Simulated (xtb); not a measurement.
The aim was a calculation of CH₃S, charge -1, singlet, geometry from GFN2-xTB with GFN2-xTB run with xtb 6.7.1.

Here is a job for xtb.
```
$ xtb mol.xyz --gfn 2 --chrg -1 --uhf 0 --json

# file mol.xyz
6

C    -0.03158867    1.10849493    0.00618882
S     0.01982142   -0.69556393   -0.00388339
H    -1.06837494    1.46368151   -0.03291479
H     0.43481506    1.50121040    0.91770101
H     0.50594923    1.51316136   -0.85978488
```

The log (banner, timings and long lists left out):

```
########################################################################
[ERROR] Program stopped due to fatal error
-2- reading geometry input 'mol.xyz' failed
-1- Error: Atom number missmatch in xyz file
 --> mol.xyz:1:1
  |
1 | 6
  | ^ found 5 atoms in input
  |
########################################################################
```

Task: Diagnose this run.

Result: The first line of the XYZ file counts one atom too many. The program stops before any SCF cycle: `-1- Error: Atom number missmatch in xyz file`. Mend: give the true count.
```diff
 # file mol.xyz
-6
+5
```
The mended run converges to -7.10326 Eh.
